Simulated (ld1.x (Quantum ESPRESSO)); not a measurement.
# Pseudopotential generation for Th (Z = 90): TM, PBEsol, fully relativistic.

The input file (ld1.x (Quantum ESPRESSO) 7.5):

```
&input
   title='Th', zed=90., rel=2, dft='PBESOL', iswitch=3,
   config='[Rn] 5f0 6d2 7s1.5 7p0', rel_dist='average',
   nld=7, rlderiv=3.90, eminld=-4.0, emaxld=5.0, deld=0.02
 /
 &inputp
   pseudotype=2, tm=.true., lloc=2,
   nlcc=.true., new_core_ps=.true., rcore=0.75,
   file_pseudopw='Th.UPF', file_wfcaegen='ae.wfc', file_wfcncgen='nc.wfc', file_beta='beta', file_chi='chi'
 /
4
7S  1  0   1.50   0.00  3.20  3.20  0.0
6P  2  1   6.00   0.00  2.85  2.85  0.0
5F  4  3   0.00   0.00  1.45  1.45  0.0
6D  3  2   2.00   0.00  3.60  3.60  0.0
 &test
   configts(1)='5f0 6p6 6d2 7s1.5 7p0'
 /
```

Command:

```bash
ld1.x < Th.in > Th.out
```

Output (shortened: banner, matrices, multipoles, cross overlaps and the repeated all-electron block are left out):

```
Program LD1 v.7.5
     --------------------------- All-electron run ----------------------------

     Th
     dirac relativistic calculation

     atomic number is 90.00
     dft =PBESOL   lsd =0 sic =0 latt =0  beta=0.20 tr2=1.0E-14
     Exchange-correlation= PBESOL
                           (   1   4  10   8   0   0   0)
     mesh =1289 r(mesh) =  99.50325 a.u. xmin = -7.00 dx = 0.01250
     1 Ry =  13.60569312 eV, c = 137.03599908

     n l j   nl                  e(Ry)          e(Ha)          e(eV)
     Spin orbit split results
     1 0 0.5 1S 1( 2.00)     -8068.9940     -4034.4970   -109784.2560
     2 0 0.5 2S 1( 2.00)     -1494.7613      -747.3807    -20337.2636
     2 1 0.5 2P 1( 2.00)     -1440.1006      -720.0503    -19593.5669
     2 1 1.5 2P 1( 4.00)     -1187.7721      -593.8861    -16160.4631
     3 0 0.5 3S 1( 2.00)      -374.6781      -187.3390     -5097.7552
     3 1 0.5 3P 1( 2.00)      -349.9125      -174.9562     -4760.8017
     3 1 1.5 3P 1( 4.00)      -292.1213      -146.0607     -3974.5129
     4 0 0.5 4S 1( 2.00)       -94.3077       -47.1539     -1283.1220
     4 1 0.5 4P 1( 2.00)       -83.2450       -41.6225     -1132.6054
     4 1 1.5 4P 1( 4.00)       -68.3433       -34.1717      -929.8584
     3 2 1.5 3D 1( 4.00)      -252.6844      -126.3422     -3437.9464
     3 2 2.5 3D 1( 6.00)      -240.8294      -120.4147     -3276.6503
     5 0 0.5 5S 1( 2.00)       -20.9309       -10.4654      -284.7791
     5 1 0.5 5P 1( 2.00)       -16.7212        -8.3606      -227.5041
     5 1 1.5 5P 1( 4.00)       -13.2994        -6.6497      -180.9473
     4 2 1.5 4D 1( 4.00)       -50.6582       -25.3291      -689.2393
     4 2 2.5 4D 1( 6.00)       -47.9034       -23.9517      -651.7596
     6 0 0.5 6S 1( 2.00)        -3.5708        -1.7854       -48.5831
     5 2 1.5 5D 1( 4.00)        -7.1548        -3.5774       -97.3458
     5 2 2.5 5D 1( 6.00)        -6.6517        -3.3259       -90.5012
     4 3 2.5 4F 1( 6.00)       -24.6995       -12.3498      -336.0544
     4 3 3.5 4F 1( 8.00)       -23.9972       -11.9986      -326.4991
     6 1 0.5 6P 1( 2.00)        -2.3577        -1.1789       -32.0782
     6 1 1.5 6P 1( 4.00)        -1.7789        -0.8895       -24.2036
     5 3 2.5 5F 1( 0.00)        -0.5112        -0.2556        -6.9548
     5 3 3.5 5F 1( 0.00)        -0.4629        -0.2315        -6.2983
     6 2 1.5 6D 1( 0.80)        -0.4504        -0.2252        -6.1285
     6 2 2.5 6D 1( 1.20)        -0.4095        -0.2047        -5.5713
     7 0 0.5 7S 1( 1.50)        -0.5080        -0.2540        -6.9112
     7 1 0.5 7P 1( 0.00)        -0.2852        -0.1426        -3.8804
     7 1 1.5 7P 1( 0.00)        -0.2267        -0.1134        -3.0844
     Averaged results
     1 0     1S 1( 2.00)     -8068.9940     -4034.4970   -109784.2560
     2 0     2S 1( 2.00)     -1494.7613      -747.3807    -20337.2636
     2 1     2P 1( 6.00)     -1271.8816      -635.9408    -17304.8311
     3 0     3S 1( 2.00)      -374.6781      -187.3390     -5097.7552
     3 1     3P 1( 6.00)      -311.3850      -155.6925     -4236.6092
     4 0     4S 1( 2.00)       -94.3077       -47.1539     -1283.1220
     4 1     4P 1( 6.00)       -73.3105       -36.6553      -997.4407
     3 2     3D 1(10.00)      -245.5714      -122.7857     -3341.1687
     5 0     5S 1( 2.00)       -20.9309       -10.4654      -284.7791
     5 1     5P 1( 6.00)       -14.4400        -7.2200      -196.4662
     4 2     4D 1(10.00)       -49.0053       -24.5027      -666.7515
     6 0     6S 1( 2.00)        -3.5708        -1.7854       -48.5831
     5 2     5D 1(10.00)        -6.8529        -3.4265       -93.2391
     4 3     4F 1(14.00)       -24.2982       -12.1491      -330.5942
     6 1     6P 1( 6.00)        -1.9719        -0.9859       -26.8285
     5 3     5F 1( 0.00)        -0.4836        -0.2418        -6.5797
     6 2     6D 1( 2.00)        -0.4259        -0.2129        -5.7942
     7 0     7S 1( 1.50)        -0.5080        -0.2540        -6.9112
     7 1     7P 1( 0.00)        -0.2462        -0.1231        -3.3498

     final scf error:  7.9E-15 reached in  39 iterations

     Etot =  -53059.598819 Ry,  -26529.799409 Ha, -721912.618757 eV

     Ekin =   64355.050233 Ry,   32177.525116 Ha,  875595.064382 eV
     Encl = -136347.725479 Ry,  -68173.862740 Ha,-1855105.310889 eV
     Eh   =   19838.643313 Ry,    9919.321656 Ha,  269918.492890 eV
     Exc  =    -905.566885 Ry,    -452.783443 Ha,  -12320.865140 eV

     normalization and overlap integrals

     s(1S/1S) =  1.000000  <r> =   0.0141  <r2> =    0.0003  r(max) =   0.0084
     s(2S/2S) =  1.000000  <r> =   0.0584  <r2> =    0.0041  r(max) =   0.0498
     s(2P/2P) =  1.000000  <r> =   0.0475  <r2> =    0.0028  r(max) =   0.0364
     s(2P/2P) =  1.000000  <r> =   0.0574  <r2> =    0.0040  r(max) =   0.0445
     s(3S/3S) =  1.000000  <r> =   0.1521  <r2> =    0.0266  r(max) =   0.1405
     s(3P/3P) =  1.000000  <r> =   0.1431  <r2> =    0.0240  r(max) =   0.1320
     s(3P/3P) =  1.000000  <r> =   0.1610  <r2> =    0.0301  r(max) =   0.1477
     s(4S/4S) =  1.000000  <r> =   0.3315  <r2> =    0.1242  r(max) =   0.3167
     s(4P/4P) =  1.000000  <r> =   0.3303  <r2> =    0.1243  r(max) =   0.3128
     s(4P/4P) =  1.000000  <r> =   0.3665  <r2> =    0.1526  r(max) =   0.3457
     s(3D/3D) =  1.000000  <r> =   0.1390  <r2> =    0.0227  r(max) =   0.1151
     s(3D/3D) =  1.000000  <r> =   0.1444  <r2> =    0.0243  r(max) =   0.1195
     s(5S/5S) =  1.000000  <r> =   0.6978  <r2> =    0.5445  r(max) =   0.6621
     s(5P/5P) =  1.000000  <r> =   0.7286  <r2> =    0.5962  r(max) =   0.6789
     s(5P/5P) =  1.000000  <r> =   0.8079  <r2> =    0.7326  r(max) =   0.7503
     s(4D/4D) =  1.000000  <r> =   0.3644  <r2> =    0.1531  r(max) =   0.3329
     s(4D/4D) =  1.000000  <r> =   0.3754  <r2> =    0.1622  r(max) =   0.3457
     s(6S/6S) =  1.000000  <r> =   1.5366  <r2> =    2.6357  r(max) =   1.4193
     s(5D/5D) =  1.000000  <r> =   0.9138  <r2> =    0.9485  r(max) =   0.8189
     s(5D/5D) =  1.000000  <r> =   0.9422  <r2> =    1.0085  r(max) =   0.8502
     s(4F/4F) =  1.000000  <r> =   0.3677  <r2> =    0.1589  r(max) =   0.2938
     s(4F/4F) =  1.000000  <r> =   0.3732  <r2> =    0.1636  r(max) =   0.2975
     s(6P/6P) =  1.000000  <r> =   1.7184  <r2> =    3.3157  r(max) =   1.5491
     s(6P/6P) =  1.000000  <r> =   1.9439  <r2> =    4.2491  r(max) =   1.7336
     s(5F/5F) =  1.000000  <r> =   1.5740  <r2> =    3.0824  r(max) =   1.1476
     s(5F/5F) =  1.000000  <r> =   1.6202  <r2> =    3.2827  r(max) =   1.1621
     s(6D/6D) =  1.000000  <r> =   2.9470  <r2> =   10.1018  r(max) =   2.3695
     s(6D/6D) =  1.000000  <r> =   3.0888  <r2> =   11.1094  r(max) =   2.4601
     s(7S/7S) =  1.000000  <r> =   3.9025  <r2> =   17.0653  r(max) =   3.4476
     s(7P/7P) =  1.000000  <r> =   4.8500  <r2> =   26.5418  r(max) =   4.2110
     s(7P/7P) =  1.000000  <r> =   5.5043  <r2> =   34.1840  r(max) =   4.7716

     ------------------------ End of All-electron run ------------------------

     --------------------- Generating NC pseudopotential ---------------------

      Generating local pot.: lloc=2, j= 1.50, matching radius rcloc =   3.6000

      Generating local pot.: lloc=2, j= 2.50, matching radius rcloc =   3.6000

      Computing core charge for nlcc:

       r > 0.75 : true rho core
      Core charge pseudized with two Bessel functions
      Integrated core pseudo-charge :  30.73

     Fully relativistic calculation: |psi|^2

     Wfc 7S LC norm =  0.99995825 SC norm =  0.00004009 missing  0.00000166

     Wfc 6P LC norm =  0.99978557 SC norm =  0.00021442 missing  0.00000002

     Wfc 6P LC norm =  0.99983119 SC norm =  0.00016868 missing  0.00000013

     Wfc 5F LC norm =  0.99974807 SC norm =  0.00025193 missing  0.00000000

     Wfc 5F LC norm =  0.99975963 SC norm =  0.00024004 missing  0.00000033

      Wfc   7S  rcut= 3.239  Using Troullier-Martins method

      Wfc   6P  rcut= 2.858  Using Troullier-Martins method

      Wfc   6P  rcut= 2.858  Using Troullier-Martins method

      Wfc   5F  rcut= 1.455  Using Troullier-Martins method

      Wfc   5F  rcut= 1.455  Using Troullier-Martins method

     ------------------- End of pseudopotential generation -------------------

     Computing logarithmic derivative in   3.88242
     Computing logarithmic derivative in   3.88242
     Computing the partial wave expansion
     R is outside the sphere for l=    0 j= 0.50
     R is outside the sphere for l=    1 j= 0.50
     R is outside the sphere for l=    1 j= 1.50
       no projector for channel:   2
       no projector for channel:   2
     R is outside the sphere for l=    3 j= 2.50
     R is outside the sphere for l=    3 j= 3.50

     ---------------------- Testing the pseudopotential ----------------------

     Th
     dirac relativistic calculation

     atomic number is 90.00   valence charge is 10.00
     dft =PBESOL   lsd =0 sic =0 latt =0  beta=0.20 tr2=1.0E-14
     mesh =1289 r(mesh) =  99.50325 xmin = -7.00 dx = 0.01250

     n l  j  nl             e AE (Ry)       e PS (Ry)    De AE-PS (Ry)
     4 3 2.5 5F   1( 0.00)       -0.51116       -0.51106       -0.00011
     4 3 3.5 5F   1( 0.00)       -0.46292       -0.46292        0.00000
     2 1 0.5 6P   1( 2.00)       -2.35771       -2.35771       -0.00000
     2 1 1.5 6P   1( 4.00)       -1.77893       -1.77893        0.00000
     3 2 1.5 6D   1( 0.80)       -0.45043       -0.42510       -0.02534  !
     3 2 2.5 6D   1( 1.20)       -0.40949       -0.42510        0.01561  !
     1 0 0.5 7S   1( 1.50)       -0.50796       -0.50796        0.00000
     3 1 0.5 7P   1( 0.00)       -0.28521       -0.29210        0.00689  !
     3 1 1.5 7P   1( 0.00)       -0.22670       -0.23555        0.00885  !

     eps = 9.6E-15  iter = 16

     Etot =  -53059.598819 Ry,  -26529.799409 Ha, -721912.618757 eV
     Etotps =  -130.327134 Ry,     -65.163567 Ha,   -1773.190993 eV

     Ekin =      12.864353 Ry,       6.432177 Ha,     175.028446 eV
     Encl =     -81.586127 Ry,     -40.793063 Ha,   -1110.035806 eV
     Ehrt =      34.183085 Ry,      17.091543 Ha,     465.084567 eV
     Ecxc =     -92.967584 Ry,     -46.483792 Ha,   -1264.888424 eV
     (Ecc =     -83.934024 Ry,     -41.967012 Ha,   -1141.980569 eV)
     Epseu=      -2.820861 Ry,      -1.410431 Ha,     -38.379775 eV

     ---------------------- End of pseudopotential test ----------------------
```

Note: ghost state, extra bound levels that the all-electron valence spectrum of the same l lacks: s at -13.3 eV. A true bound ghost makes a file unfit for plane-wave use. The potential misses its own reference levels by up to 0.3 eV.

Generation and configuration tests took about 4.2 s on one core of a shared server CPU.
